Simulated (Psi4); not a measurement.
H4F4Ga2N2, singlet, at a GFN2-xTB geometry (such geometries of metal compounds can be far from the true shape).

The Psi4 input:
```
memory 2 GB

molecule {
0 1
Ga    1.37827249   -0.04472846   -0.00935984
Ga   -1.37827249    0.04472846    0.00935984
N     0.04647022    1.43608524   -0.01979236
H     0.06017003    2.03189541   -0.84967820
H     0.07205032    2.05415564    0.79336359
F     2.25330853   -0.05244563    1.48518667
F     2.23161052   -0.09310143   -1.51564374
N    -0.04647022   -1.43608524    0.01979236
H    -0.07205032   -2.05415564   -0.79336359
H    -0.06017003   -2.03189541    0.84967820
F    -2.23161052    0.09310143    1.51564374
F    -2.25330853    0.05244563   -1.48518667
}

set {
  basis sto-3g
  scf_type pk
  puream true
  d_convergence 1e-8
  dft_radial_points 99
  dft_spherical_points 590
}

energy('cam-b3lyp')
print_variables()
```

Q: What does this run give for the number of basis functions, total energy, dipole moment, nuclear repulsion energy?

A: 
| Quantity | Result |
|---|---|
| number of basis functions | 70 |
| total energy | -4308.497354 Ha |
| dipole moment | 0.00 D |
| nuclear repulsion energy | 1158.8974 Eh |

Q: Roughly what does it cost on one core?

A: roughly 22 core-seconds.
